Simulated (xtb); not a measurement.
Input for xtb:
```
$ xtb mol.xyz --gfn 2 --chrg 1 --opt vtight --json

# file mol.xyz
4

O      1.64144770    -0.23360052     0.02153102
C      0.46387003    -0.14359649     0.01989167
O     -0.65292232    -0.02846915     0.21133935
H     -1.38840820     0.42773570    -0.25731810
```

Q: What HOMO-LUMO gap does GFN2-xTB run with xtb 6.7.1 give?

A: 7.96 eV

Q: Give the total energy at the end of the optimisation at the level GFN2-xTB.

A: -10.2616 Eh
